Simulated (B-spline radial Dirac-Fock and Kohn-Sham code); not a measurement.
**Elastic scattering of 1.65 keV electrons by atomic nobelium**

These are calculated numbers from a B-spline atomic structure program; the model is relativistic (Dirac) partial waves in the static field of the Dirac-Fock atom with Furness-McCarthy exchange, without polarisation or absorption potentials.

Input file task.json (cfg lists n, l and occupation; rrms is the nuclear radius in fm):

```json
{"items": [{
  "Z": 102,
  "q": 0,
  "cfg": [[1, 0, 2], [2, 0, 2], [2, 1, 6], [3, 0, 2], [3, 1, 6], [3, 2, 10], [4, 0, 2], [4, 1, 6], [4, 2, 10], [4, 3, 14], [5, 0, 2], [5, 1, 6], [5, 2, 10], [5, 3, 14], [6, 0, 2], [6, 1, 6], [7, 0, 2]],
  "A": 259,
  "rrms": 5.8989,
  "do": "elastic",
  "energies": [[1650.0, 0]],
  "theta": [5, 10, 15, 20, 25, 30, 35, 40, 45, 50, 55, 60, 65, 70, 75, 80, 85, 90, 95, 100, 105, 110, 115, 120, 125, 130, 135, 140, 145, 150, 155, 160, 165, 170, 175]
}]}
```

Command: `python xray2_run.py task.json out`

```
θ (°)  dσ/dΩ (a₀²/sr)  Sherman function
    5            68.8             0.000
   10            14.3            -0.003
   15            4.20            -0.010
   20            1.88            -0.011
   25            1.10             0.007
   30           0.730             0.039
   35           0.519             0.066
   40           0.378             0.066
   45           0.271             0.024
   50           0.188            -0.063
   55           0.133            -0.179
   60           0.107            -0.233
   65           0.109            -0.147
   70           0.126            -0.004
   75           0.141             0.113
   80           0.139             0.202
   85           0.112             0.286
   90          0.0696             0.394
   95          0.0277             0.561
  100         0.00698             0.023
  105          0.0207            -0.696
  110          0.0679            -0.362
  115           0.132            -0.214
  120           0.187            -0.137
  125           0.209            -0.090
  130           0.186            -0.057
  135           0.124            -0.032
  140          0.0517            -0.023
  145         0.00737            -0.388
  150          0.0275            -0.290
  155           0.132            -0.109
  160           0.315            -0.061
  165           0.544            -0.038
  170           0.768            -0.023
  175           0.930            -0.011
```

The total elastic cross section is 9.14 a₀², the first transport cross section 1.86 a₀² and the second, weighted with (3/2) sin²θ, 1.82 a₀². The mean deflection is ⟨1 − cos θ⟩ = 0.204, and 8.5 % of the collisions scatter beyond 90°.

On this grid of angles the cross section has minima near 60°, 100°, 145°, from interference among the few low partial waves with large phase shifts.
